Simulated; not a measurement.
Values are calculated unless marked as measured or tabulated.
Lr2+, 101 electrons, occupied as [Rn] 5f14 7s1 (the NIST ground configuration).

Level of theory: Dirac Kohn-Sham, Slater X-alpha with alpha = 0.757, spin-unpolarised, spherical densities, point nucleus (a radial shooting solver on a logarithmic mesh with Libxc functionals).

Energy parts (hartree):
| part | energy |
|---|---|
| total | -37831.8895 |
| kinetic | 50306.3475 |
| electron-nucleus | -101305.2348 |
| Hartree | 13810.1627 |
| exchange | -643.1649 |

Orbitals (lengths in bohr, moments of r in powers of bohr; r(max) is where P^2 peaks):
[
 {"orbital": "1s1/2", "occ.": "2", "eigenvalue (hartree)": "-5656.889", "<r^2>": "0.0001857", "r(max)": "0.006452"},
 {"orbital": "2s1/2", "occ.": "2", "eigenvalue (hartree)": "-1106.487", "<r^2>": "0.002682", "r(max)": "0.04031"},
 {"orbital": "2p1/2", "occ.": "2", "eigenvalue (hartree)": "-1070.365", "<r^2>": "0.001795", "r(max)": "0.02767"},
 {"orbital": "2p3/2", "occ.": "4", "eigenvalue (hartree)": "-818.3519", "<r^2>": "0.002949", "r(max)": "0.03818"},
 {"orbital": "3s1/2", "occ.": "2", "eigenvalue (hartree)": "-289.5639", "<r^2>": "0.01750", "r(max)": "0.1148"},
 {"orbital": "3p1/2", "occ.": "2", "eigenvalue (hartree)": "-273.2373", "<r^2>": "0.01553", "r(max)": "0.1055"},
 {"orbital": "3p3/2", "occ.": "4", "eigenvalue (hartree)": "-213.4194", "<r^2>": "0.02153", "r(max)": "0.1261"},
 {"orbital": "3d3/2", "occ.": "4", "eigenvalue (hartree)": "-188.9886", "<r^2>": "0.01591", "r(max)": "0.09595"},
 {"orbital": "3d5/2", "occ.": "6", "eigenvalue (hartree)": "-177.7929", "<r^2>": "0.01746", "r(max)": "0.1012"},
 {"orbital": "4s1/2", "occ.": "2", "eigenvalue (hartree)": "-78.91747", "<r^2>": "0.07939", "r(max)": "0.2543"},
 {"orbital": "4p1/2", "occ.": "2", "eigenvalue (hartree)": "-71.34281", "<r^2>": "0.07809", "r(max)": "0.2494"},
 {"orbital": "4p3/2", "occ.": "4", "eigenvalue (hartree)": "-54.85949", "<r^2>": "0.1033", "r(max)": "0.2880"},
 {"orbital": "4d3/2", "occ.": "4", "eigenvalue (hartree)": "-43.28437", "<r^2>": "0.09970", "r(max)": "0.2742"},
 {"orbital": "4d5/2", "occ.": "6", "eigenvalue (hartree)": "-40.41651", "<r^2>": "0.1072", "r(max)": "0.2846"},
 {"orbital": "4f5/2", "occ.": "6", "eigenvalue (hartree)": "-25.13952", "<r^2>": "0.09521", "r(max)": "0.2357"},
 {"orbital": "4f7/2", "occ.": "8", "eigenvalue (hartree)": "-24.32673", "<r^2>": "0.09861", "r(max)": "0.2402"},
 {"orbital": "5s1/2", "occ.": "2", "eigenvalue (hartree)": "-18.96477", "<r^2>": "0.3189", "r(max)": "0.5135"},
 {"orbital": "5p1/2", "occ.": "2", "eigenvalue (hartree)": "-15.78595", "<r^2>": "0.3379", "r(max)": "0.5227"},
 {"orbital": "5p3/2", "occ.": "4", "eigenvalue (hartree)": "-11.37909", "<r^2>": "0.4481", "r(max)": "0.5986"},
 {"orbital": "5d3/2", "occ.": "4", "eigenvalue (hartree)": "-6.82660", "<r^2>": "0.5327", "r(max)": "0.6291"},
 {"orbital": "5d5/2", "occ.": "6", "eigenvalue (hartree)": "-6.18277", "<r^2>": "0.5771", "r(max)": "0.6524"},
 {"orbital": "5f5/2", "occ.": "6", "eigenvalue (hartree)": "-1.11812", "<r^2>": "1.123", "r(max)": "0.7526"},
 {"orbital": "5f7/2", "occ.": "8", "eigenvalue (hartree)": "-1.01805", "<r^2>": "1.206", "r(max)": "0.7690"},
 {"orbital": "6s1/2", "occ.": "2", "eigenvalue (hartree)": "-3.23150", "<r^2>": "1.526", "r(max)": "1.068"},
 {"orbital": "6p1/2", "occ.": "2", "eigenvalue (hartree)": "-2.26137", "<r^2>": "1.877", "r(max)": "1.151"},
 {"orbital": "6p3/2", "occ.": "4", "eigenvalue (hartree)": "-1.56406", "<r^2>": "2.759", "r(max)": "1.372"},
 {"orbital": "7s1/2", "occ.": "1", "eigenvalue (hartree)": "-0.67104", "<r^2>": "9.726", "r(max)": "2.640"}
]

The highest occupied level is 7s1/2 at -18.260 eV. For comparison, the ionisation energy in NIST's Atomic Spectra Database is 21.80 eV (theoretical). In exact Kohn-Sham theory the highest level is minus the ionisation energy, but local and semilocal functionals leave it too shallow, through self-interaction and a potential that decays too fast; potentials with the right tail come closer. The density falls to 0.001 e/bohr^3 at r = 4.00 bohr.

Beside tabulated values, note that spin-unpolarised runs miss the spin-polarisation part of the exchange energy of open shells.

Timing: the run behind this needed 0.24 s of wall time on one thread (processor not recorded).
